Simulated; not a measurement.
**Which is lower?**

The two ends of one reaction step of CH5BF2O, closed shell (PBE0-D4/def2-TZVP).

A:

| atom | x (Å) | y (Å) | z (Å) |
| --- | --- | --- | --- |
| B1 | 0.2518 | -0.6383 | -0.0625 |
| C2 | 1.0945 | 0.6413 | -0.3704 |
| F3 | -0.2665 | -1.3741 | -1.0639 |
| F4 | 0.4255 | -1.3112 | 1.0909 |
| H5 | -2.1926 | -0.2105 | -0.0972 |
| O6 | -1.5560 | 0.2061 | 0.4932 |
| H7 | 2.1002 | 0.3416 | -0.6844 |
| H8 | 1.2033 | 1.2793 | 0.5080 |
| H9 | 0.6613 | 1.2298 | -1.1806 |
| H10 | -1.7215 | -0.1639 | 1.3668 |

B:

```
atom    x (Å)    y (Å)    z (Å)
  B1  -0.4268  -1.4158   0.7773
  C2   0.7863   1.3482  -0.6637
  F3  -0.0684  -2.0871  -0.3107
  F4   0.4640  -1.2569   1.7347
  H5  -0.2210   1.5279  -0.2872
  O6  -1.6646  -0.9118   0.9343
  H7   0.7696   0.5445  -1.4003
  H8   1.4402   1.0723   0.1635
  H9   1.1618   2.2571  -1.1328
 H10  -2.2412  -1.0785   0.1849
```

Computed with an electronic-structure code (basis: def2-TZVPP); correlated methods freeze the cores. B3LYP uses VWN-RPA correlation.

Task: Which structure is lower at CCSD(T), and by how much? (To be estimated.)

Result: Computed: B, by 101.2 kJ/mol (electronic energy, against the other). By their contacts, A is a complex of CH₃BF₂ ([CH3][B]([F])[F]) + H₂O and B is a complex of BHOF₂ ([OH][B]([F])[F]) + CH₄.

All methods give the same order:

```tsv
method	E(B) − E(A) (kJ/mol)
SPW92	-78.8
PBE-D4	-95.2
BLYP-D4	-105.6
r2SCAN-D4	-99.7
B97M-V	-104.9
PBE0-D4	-97.4
B3LYP-D4	-106.6
r2SCAN0-D4	-100.6
BHLYP-D4	-108.9
CAM-B3LYP-D4	-104.2
wB97X-V	-98.2
wB97M-V	-96.8
B2PLYP	-106.9
PBE-QIDH	-99.2
RPA on PBE	-101.8
HF	-128.2
MP2	-101.2
CCSD	-104.4
CCSD(T)	-101.2
```

The T1 diagnostic stays at or below 0.012.

Labels in which every atom is bracketed show which atoms are joined, not bond orders.

For scale, one of the runs: CCSD(T)/def2-TZVPP, 225 basis functions, launched by `dft run in.yaml --threads 4 --pin off --events-out ev --progress --plain --max-ram 9574MiB`. Hardware: 4 CPU threads of an Arm Neoverse N1, shared host. Wall time 3.1 min; peak host memory 4.1 GiB.
